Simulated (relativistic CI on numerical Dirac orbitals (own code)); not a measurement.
**What each ingredient does to the levels of Mc57+**

Base calculation: Dirac-Coulomb-Breit CI, separate exchange-only KLI orbitals for each configuration, QED by a radiative potential, unscaled Slater integrals.

Configurations in the expansion (outside the closed core [Ar] 3d10): 4s²4p⁶4d¹⁰4f¹², 4s²4p⁶4d⁹4f¹³, 4s²4p⁶4d¹⁰4f¹¹5s, 4s²4p⁶4d⁸4f¹⁴, 4s²4p⁶4d¹⁰4f¹⁰5s², 4s²4p⁵4d¹⁰4f¹³, 4s²4p⁶4d¹⁰4f¹¹5p, 4s²4p⁶4d¹⁰4f¹⁰5s5p, 4s²4p⁶4d⁹4f¹²5s, 4s²4p⁶4d⁹4f¹¹5s², 4s²4p⁶4d¹⁰4f¹¹5d, 4s²4p⁴4d¹⁰4f¹⁴, 4s²4p⁶4d⁸4f¹³5s, 4s²4p⁶4d¹⁰4f¹⁰5s5d, 4s²4p⁶4d¹⁰4f¹⁰5p², 4s4p⁶4d¹⁰4f¹³, 4s²4p⁶4d⁹4f¹²5p, 4s²4p⁶4d¹⁰4f¹¹5f, 4s²4p⁵4d⁹4f¹⁴, 4s²4p⁶4d¹⁰4f¹¹6s, 4s²4p⁶4d¹⁰4f¹¹5g, 4s²4p⁶4d⁸4f¹³5d, 4s²4p⁵4d¹⁰4f¹¹5s², 4s²4p⁵4d¹⁰4f¹²5s, 4p⁶4d¹⁰4f¹⁴, 4s²4p⁶4d¹⁰4f¹¹6d, 4s4p⁶4d⁹4f¹⁴, 4s²4p⁶4d¹⁰4f¹¹7s, 4s²4p⁴4d¹⁰4f¹³5s, 4s²4p⁴4d¹⁰4f¹³5p, 4s4p⁵4d¹⁰4f¹⁴, 4p⁶4d¹⁰4f¹³5s. Levels of other configurations are missing.

Variants: (1) configuration mixing switched off; (2) one mean potential for all configurations. Shifts of the energy above 4s²4p⁶4d¹⁰4f¹² ³H6, in eV, for the lowest level and the first level of each name with at least 55 % of one term (blank where a level changes its place among those of its configuration and J or its character, or is not in the variant):

```
                Level     Base    Δ(1)    Δ(2)
   4s²4p⁶4d¹⁰4f¹² ³H6    0.000   0.000   0.000
   4s²4p⁶4d¹⁰4f¹² ³F4    2.134  +0.228  +0.001
   4s²4p⁶4d¹⁰4f¹² ³H5   43.458  -0.021  -0.034
   4s²4p⁶4d¹⁰4f¹² ³F3   47.147  +0.170  -0.034
   4s²4p⁶4d¹⁰4f¹² ³P2   54.835  +0.382  -0.034
   4s²4p⁶4d¹⁰4f¹² ¹I6   56.257  +0.014  -0.035
   4s²4p⁶4d¹⁰4f¹² ³P1   60.066  +0.512  -0.033
   4s²4p⁶4d¹⁰4f¹² ³H4   89.475  +0.050  -0.069
4s²4p⁶4d¹⁰4f¹¹5s ⁵I°8  475.981  +0.532  -0.405
4s²4p⁶4d¹⁰4f¹¹5s ³D°3  495.472  +1.469  -0.474
4s²4p⁶4d¹⁰4f¹¹5s ⁵I°7  519.754  +0.512  -0.267
4s²4p⁶4d¹⁰4f¹¹5s ³P°0  534.549  +1.568  -0.333
4s²4p⁶4d¹⁰4f¹¹5s ³I°6  535.992  +0.970  -0.327
4s²4p⁶4d¹⁰4f¹¹5s ³L°9  537.558  +0.452  -0.328
   4s²4p⁶4d⁹4f¹³ ³H°6  538.678  +0.341  -0.073
4s²4p⁶4d¹⁰4f¹¹5s ⁵D°4  538.736  +1.249  -0.340
   4s²4p⁶4d⁹4f¹³ ³F°4  540.882  +0.847  -0.087
   4s²4p⁶4d⁹4f¹³ ¹D°2  551.662  +1.266  -0.087
```

At this charge energies of transitions that change n are usually good to better than 1 %, and those within a shell (Δn = 0) to a few per cent.

Ionisation energy from the two ground configurations alone: base 3544.67 eV.

LS names give the leading component of a level, which can be under half, so a name can repeat, a term be missing and a line seem to break the LS rules.

Run times: 3 timed runs behind this needed 13 to 14 s of wall time each, on one thread (processor not recorded).
